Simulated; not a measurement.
One composition, many first guesses: FH6Si3 (charge -1). Multiplicity 1 throughout.

The numbers are results of PBE0/def2-TZVPD, restricted as run, not measurements.

|  | start | first stationary point | final structure | point group | ΔE (kcal/mol) |
|---|---|---|---|---|---|
| A | F[Si@@H]([SiH2-])[SiH3] | minimum | same bonds | C1 | 7.7 |
| B | F[SiH2][SiH-][SiH3] | minimum | same bonds | C1 | 0.0 |
| C | F[SiH2][SiH2][SiH2-] | minimum | same bonds | C1 | 8.0 |
| D | F[SiH-][SiH2][SiH3] | minimum | same bonds | C1 | 12.2 |
| E | F[Si-]([SiH3])[SiH3] | minimum | same bonds | Cs | 8.9 |

ΔE is the electronic energy of the final structure above the lowest one found. Bonds are judged by distance (1.2 times the sum of covalent radii, 1.32 for bridging hydrogen, 1.5 where pieces are held stiffly; atoms across a flat four-ring of two O, N, S or halogen bridges, and doubly bridged s-block atoms, are not joined). A few starts can't show that the lowest structure is among them. Each isomer stands in the conformation that its start led to.
